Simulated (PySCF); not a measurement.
## Dipole response of Am⁺ (americium, charge +1)

[Rn] 5f7 7s1, high-spin 9S determinant. Calculation: PySCF 2.14, in ANO-RCC-VTZP; scalar relativity by spin-free X2C-1e. Coupled (time-dependent) response in atomic units; α is the mean over directions. The basis has no added diffuse functions, which lowers α and C₆.

```json
{"method": "PBE", "mean α (bohr³)": "59.17", "C₆ (like pair)": "543.7", "S(−4)": "2148"}
```

S(−4) is the Cauchy moment in α(ω) = α(0) + S(−4) ω² + …

α(iu) at PBE:

```
u (hartree)  α(iu) (bohr³)
          0          59.17
     0.0500          54.31
      0.100          44.04
      0.200          27.04
      0.300          18.44
      0.500          11.48
      0.750          8.108
       1.00          6.305
       1.50          4.255
       2.00          3.090
       3.00          1.846
       5.00         0.8773
```

For an ion, C₆ is the dispersion term alone; charge-induced terms of lower order in 1/R come first.

Spin-orbit coupling, which splits the p, d and f shells strongly at this Z, is absent.

The PySCF run behind this needed 6.7 s (wall time) on 2 threads of Intel Xeon Platinum 8488C. The host was shared, so the time is rough. Work shared with other runs, such as the integrals, isn't counted.
